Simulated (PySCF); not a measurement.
**Distorted geometries of Nd(CH3)3**

Nd(CH3)3 (singlet in the valence; each metal's 4f electrons, 3 of them, lie in its core potential, out of spins and levels). PySCF 2.14.0, RKS r2SCAN, Nd lcecp-1-SVP with ECP49, C def2-SVP, H def2-SVP; non-relativistic Hamiltonian with scalar-relativistic core potentials where named; density fitting; no spin-orbit coupling. Relaxed geometry:

```xyz
13

Nd    0.0000    0.0000    0.9546
C     2.2151    0.0033   -0.0252
H     2.2857    0.7740   -0.8181
H     3.0334    0.2182    0.6925
H     2.4567   -0.9671   -0.5016
C    -1.1105    1.9167   -0.0252
H    -1.8132    1.5924   -0.8181
H    -1.7057    2.5179    0.6925
H    -0.3908    2.6111   -0.5016
C    -1.1047   -1.9200   -0.0252
H    -0.4725   -2.3665   -0.8181
H    -1.3277   -2.7361    0.6925
H    -2.0659   -1.6441   -0.5016
```

Order these distorted geometries by energy above the relaxed one, lowest first.
A.
```xyz
13

Nd   -0.0123    0.0170    0.9814
C     2.2822   -0.0294   -0.0033
H     2.2342    0.7437   -0.7295
H     2.9937    0.1457    0.6388
H     2.4323   -0.8878   -0.5734
C    -1.0752    1.9376   -0.0128
H    -1.7708    1.6971   -0.9057
H    -1.6221    2.4769    0.6407
H    -0.4730    2.6353   -0.4744
C    -1.0366   -1.8781   -0.0106
H    -0.4555   -2.3822   -0.8102
H    -1.3014   -2.7323    0.7562
H    -2.1954   -1.7434   -0.4999
```
B.
```xyz
13

Nd   -0.0490    0.1007    1.0218
C     2.2374    0.0975   -0.0914
H     2.2887    0.7079   -0.8578
H     2.9664    0.1817    0.7468
H     2.4590   -0.9979   -0.4574
C    -0.9727    1.9810   -0.0888
H    -1.7729    1.5220   -0.7523
H    -1.6370    2.5441    0.7206
H    -0.3728    2.5492   -0.5013
C    -1.1723   -1.7947   -0.0936
H    -0.4257   -2.3051   -0.7028
H    -1.5063   -2.6674    0.6354
H    -2.0428   -1.9191   -0.5818
```
C.
```xyz
13

Nd    0.0140   -0.0221    0.9553
C     2.2296    0.0080   -0.0316
H     2.2908    0.7330   -0.8093
H     2.9936    0.2022    0.6607
H     2.4666   -0.9459   -0.5296
C    -1.0646    1.9688   -0.0598
H    -1.8016    1.5276   -0.8161
H    -1.7586    2.5003    0.7348
H    -0.3845    2.6532   -0.4825
C    -1.0946   -1.8807    0.0221
H    -0.5383   -2.3487   -0.8371
H    -1.3036   -2.7249    0.7022
H    -2.0487   -1.6707   -0.5119
```

C (0.36 eV), A (1.32 eV), B (2.02 eV).

Which forces (eV/Å) act in the one that lies 0.36 eV up?


```
Nd   0.14  0.88  0.04
C   -1.74 -1.41 -0.45
H    0.05  1.20 -1.00
H    1.66  0.43  1.44
H    0.03 -0.27  0.05
C   -2.85 -1.70  1.90
H    0.83  0.64  0.45
H    1.21 -0.65 -1.27
H    0.95  1.33 -0.92
C   -0.30 -0.74 -1.34
H    0.22  0.18  0.51
H   -0.07 -0.10  0.18
H   -0.13  0.21  0.41
```
Forces carry noise of the integration grid, about 0.01 to 0.03 eV/Å.

No frequency check is given that shows the relaxed geometry to be a minimum. An lcecp potential fixes the number of 4f electrons, so in runs with it no electron can move into or out of that shell.

Cost: 4 timed runs behind this (inputs of 13 atoms) took 10 s to 3 min of wall time each, on 2 threads of AMD EPYC 7R13 (Zen 3). The hosts were shared with other jobs, which can slow a run.
